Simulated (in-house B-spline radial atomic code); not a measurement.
Si⁻. Computed with a B-spline radial atomic code. Model: all-electron spherical atom, spin shells full or empty, radial basis limit, no spin-orbit coupling: exact exchange with a local potential (Slater, KLI or optimised effective potential, whose far tail is KLI's), no correlation.

Anion configuration assumed.

Exchange potential has not reached -1/r at the last radius.

The run also made RPA and GW results, which its time includes.

The Slater potential averages the orbital exchange potentials with the orbital densities as weights, KLI adds orbital constants, and the optimised effective potential minimises the exact-exchange energy among local potentials. So their energies lie above Hartree-Fock in the order OEP, KLI, Slater. All fall off as −1/r, unlike LDA and GGA exchange.

Command:
```bash
python run_gw.py task.json out
```
Settings (nuclear radius in fm, other lengths in bohr, energies in hartree):
```
Z                      14
electrons              15
configuration          [Ne] 3s2 3p3
hamiltonian            x2c
method                 kli
lmax                   9
rms_radius             3.1224
spin_polarised         True
box_radius             60
intervals              113
```

Run time, properties included: 12 s on 1 thread of Intel(R) Xeon(R) Platinum 8175M CPU @ 2.50GHz (Skylake/Cascade Lake) (shared host).

Given: hamiltonian one-electron scalar X2C; mean-field start exchange-only KLI.

Computed: energy above Hartree-Fock 5.4859 millihartree.

| radius (bohr) | r times exchange potential up (hartree bohr) | r times exchange potential down (hartree bohr) |
| --- | --- | --- |
| 0.00357 | -0.03925 | -0.039448 |
| 0.00445 | -0.048868 | -0.049116 |
| 0.00555 | -0.060834 | -0.061143 |
| 0.00692 | -0.075648 | -0.076032 |
| 0.00862 | -0.093846 | -0.094325 |
| 0.0107 | -0.11581 | -0.1164 |
| 0.0134 | -0.14372 | -0.14446 |
| 0.0167 | ? | ? |
| 0.0208 | -0.21607 | -0.21722 |
| 0.0259 | -0.26187 | -0.26329 |
| 0.0323 | -0.3142 | -0.31595 |
| 0.0403 | -0.37128 | -0.37345 |
| 0.0502 | -0.42926 | -0.43192 |
| 0.0626 | -0.48334 | -0.48659 |
| 0.0781 | -0.52554 | -0.52945 |
| 0.0973 | -0.54654 | -0.55113 |
| 0.121 | -0.54003 | -0.54508 |
| 0.151 | -0.51325 | -0.51787 |
| 0.188 | -0.51239 | -0.51551 |
| 0.235 | -0.59581 | -0.59888 |
| 0.293 | -0.73784 | -0.7437 |
| 0.365 | -0.8775 | -0.88792 |
| 0.455 | -0.97601 | -0.99303 |
| 0.567 | -1.0025 | -1.0291 |
| 0.707 | -0.93647 | -0.97762 |
| 0.881 | -0.77702 | -0.84033 |
| 1.1 | -0.6145 | -0.66212 |
| 1.37 | -0.70873 | -0.63369 |
| 1.71 | -0.92243 | -0.76573 |
| 2.13 | -1.0952 | -0.87471 |
| 2.65 | -1.2106 | -0.94095 |
| 3.3 | -1.2611 | -0.9769 |
| 4.12 | ? | ? |
| 5.13 | -1.2075 | -0.99835 |
| 6.4 | -1.1504 | -0.99973 |
| 7.97 | -1.0997 | -0.99997 |
| 9.94 | -1.062 | -1 |

Problem. What belongs in the row 0.0167?

Solution. r times exchange potential up (hartree bohr): -0.17679; r times exchange potential down (hartree bohr): -0.17771.

Problem. What belongs in the row 4.12?

Solution. r times exchange potential up (hartree bohr): -1.2526; r times exchange potential down (hartree bohr): -0.99295.

| occupied | level (hartree) | Hartree-Fock level (hartree) |
| --- | --- | --- |
| 1s up | -65.459 | -68.724 |
| 1s down | ? | ? |
| 2s up | -5.0568 | -5.9293 |
| 2s down | -5.0995 | -5.9181 |
| 2p up | ? | ? |
| 2p down | -3.4697 | -3.9857 |
| 3s up | -0.28369 | -0.40228 |
| 3s down | -0.20726 | -0.2063 |
| 3p up | -0.060613 | -0.06173 |

Problem. What belongs in the row 1s down?

Solution. level (hartree): -65.501; Hartree-Fock level (hartree): -68.713.

Problem. What belongs in the row 2p up?

Solution. level (hartree): -3.4316; Hartree-Fock level (hartree): -4.0089.

The highest level, 3p up, differs from Hartree-Fock by +0.03 eV and the deepest, 1s down, by +87.4 eV: a local potential can match the highest level but can't give each shell its own exchange.
